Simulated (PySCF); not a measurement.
An unknown gives this computed stick spectrum. Method used: PySCF 2.14.0, density-fitted response routines, TDDFT PBE0/def2-SVPD, vertical, gas phase, core orbitals frozen in the response. Geometries: GFN2-xTB, one conformer each.

| state | λ (nm) | f |
| --- | --- | --- |
| S1 | 176.1 | 0.044 |
| S2 | 168.2 | 0.0082 |
| S3 | 167.1 | 0.0057 |
| S4 | 162.6 | 0.011 |
| S5 | 160.1 | 0.010 |
| S6 | 156.1 | 0.0066 |

Question: Which candidate is it?
A. `[SiH3]OC1=CCC=CO1`
B. `N#C[C@@]12C[C@@H]1[C@@H]2[SiH3]`
C. `O([Si@@H](OC)N)CC#N`

Answer: C. Its S1, at 7.04 eV, is the highest among the candidates; the nearest of the others has S1 at 6.10 eV. S1 is HOMO→LUMO (71%), HOMO→LUMO+1 (24%). Löwdin shares by element: HOMO nitrogen 71% or more, hydrogen 14% or more, silicon 8%; LUMO carbon 32% or more, nitrogen 21% or more, oxygen 12% or more (atoms not listed hold the other 35%). At the same level the other candidates give, for their lowest levels:
- `N#C[C@@]12C[C@@H]1[C@@H]2[SiH3]`: 203 nm (f 0.012); 195 nm (f 0.161); 187 nm (f 0.029); 174 nm (f 0.006); 174 nm (f 0.009); T1 4.95 eV; HOMO -7.41, LUMO -0.08 eV
- `[SiH3]OC1=CCC=CO1`: 248 nm (f 0.007); 236 nm (f 0.003); 217 nm (f 0.003); 201 nm (f 0.004); 193 nm (f 0.000); T1 3.83 eV; HOMO -6.02, LUMO 0.16 eV

Conformer computed: `[CH3:1][O:2][Si@@H:3]([NH2:4])[O:5][CH2:6][C:7]#[N:8]`: C1–O2–Si3–N4 -172°, O2–Si3–O5–C6 -177°, Si3–O5–C6–C7 -86°, H–N4–Si3–O2 62°, H–N4–Si3–O2 -71°.
Triplets come from the Tamm–Dancoff approximation.

Time and hardware: 3 timed runs behind this (TDDFT PBE0/def2-SVPD; inputs of 14 to 16 atoms) took 55 to 77 s of wall time each, on one thread of Arm Neoverse N1 or Arm Neoverse V1. The hosts were shared with other jobs, which can slow a run.
